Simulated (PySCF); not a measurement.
# A survey of ³¹P NMR shifts

Computed data (PySCF 2.14): σ from GIAO-PBE0/pcSseg-1, GFN2-xTB geometry. No solvent, one conformer, no relativistic terms, rapidly exchanging positions averaged.

Shieldings were converted by a linear fit to measured shifts: ³¹P: δ = 270.09 − 0.828σ (rms 18.1 ppm, 64 shifts vs H3PO4, solution or neat liquid). Occasional misses reach two or three times the rms, and more in compound classes unlike the fitted ones.

Problem. Give the ³¹P shifts of `c1ccc(-p2[pH][pH]2)cc1`, `CC1=C[P@@](C)(=S)CC1`.

Solution. 
| compound | environment | δ (ppm) |
| --- | --- | --- |
| [cH:1]1[cH:2][cH:3][c:4](-[p:5]2[pH:6][pH:7]2)[cH:8][cH:9]1 | P5: ring phosphorus | -148.5 |
| [cH:1]1[cH:2][cH:3][c:4](-[p:5]2[pH:6][pH:7]2)[cH:8][cH:9]1 | P6/7: ring phosphorus (×2) | -242.3 |
| CC1=C[P@@](C)(=S)CC1 | phosphorus bonded to 3 C, S, in a 5-membered ring | 47.7 |

Problem. Order these by ³¹P shift, lowest first.
A. C=CP1CCSCC1
B. CC#C[P@H](=S)C(C)C
C. C=C(C)[PH](=S)C(=C)C
D. O=C([SiH2][SiH2]P)C(=O)C1CC1
E. CP(C)(=S)C(F)(F)C(F)(F)F
F. [SiH3]c1pccs1

Solution. D (-243.2 ppm, phosphorus bonded to Si, 2 H), A (-37.1 ppm, phosphorus bonded to 3 C, in a 6-membered ring), B (-9.9 ppm, phosphorus bonded to 2 C, S, H), C (12.6 ppm, phosphorus bonded to 2 C, S, H), E (33.0 ppm, phosphorus bonded to 3 C, S), F (237.5 ppm, phosphorus bonded to 2 C, in a 5-membered ring).

Cost: 8 timed runs behind this (PBE0/pcSseg-1 NMR shielding; inputs of 11 to 21 atoms) took 15 s to 1.8 min of wall time each (median 55 s), on one thread of Arm Neoverse N1 or Arm Neoverse V1 (where recorded). Some hosts were shared with other jobs.
